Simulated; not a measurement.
Results of a calculation; reference values are marked as such.
Neutral radon, configuration [Rn]. Code: a radial shooting solver on a logarithmic mesh with Libxc functionals. Model: non-relativistic Kohn-Sham, LB94 model potential, spin-polarised, spherical densities, point nucleus; relativity is left out, which matters for an element this heavy.

Radial electron density D(r) = 4 pi r^2 rho(r):

```
   r/bohr * D(r) (the largest magnitude, 158, reaches the edge; | marks zero)
0.0005825 |*
0.0006781 |*
0.0007894 |*
 0.000919 |*
  0.00107 | *
 0.001246 |  *
  0.00145 |  *
 0.001688 |   *
 0.001965 |     *
 0.002288 |      *
 0.002663 |        *
 0.003076 |          *
 0.003581 |             *
 0.004168 |                *
 0.004853 |                    *
 0.005649 |                       *
 0.006577 |                           *
 0.007656 |                               *
 0.008913 |                                  *
  0.01038 |                                    *
  0.01208 |                                      *
  0.01406 |                                      *
  0.01637 |                                     *
  0.01906 |                                    *
  0.02219 |                                   *
  0.02583 |                                   *
  0.03007 |                                      *
  0.03501 |                                           *
  0.04075 |                                                *
  0.04744 |                                                     *
  0.05523 |                                                      *
   0.0643 |                                                    *
  0.07426 |                                                *
  0.08645 |                                             *
   0.1006 |                                              *
   0.1172 |                                                 *
   0.1364 |                                                   *
   0.1588 |                                                 *
   0.1848 |                                         *
   0.2152 |                                  *
   0.2505 |                               *
   0.2916 |                                  *
   0.3395 |                                    *
   0.3953 |                                 *
   0.4601 |                        *
   0.5357 |                *
   0.6236 |           *
    0.726 |          *
   0.8452 |         *
   0.9839 |       *
    1.145 |     *
    1.333 |   *
    1.552 |  *
    1.793 | *
    2.087 | *
     2.43 |*
    2.829 |*
    3.293 |*
    3.834 *
    4.463 *
    5.195 *
    6.048 *
    7.041 *
    8.197 *
```

D(r) has 4 maxima, at r = 0.0132, 0.0544, 0.137, 0.337 bohr, and minima at 0.0225, 0.0914, 0.245 bohr, inside which lie 1.92, 11.49, 30.76 electrons.

The calculation behind this needed 3.7 s of wall time on one thread (processor not recorded).
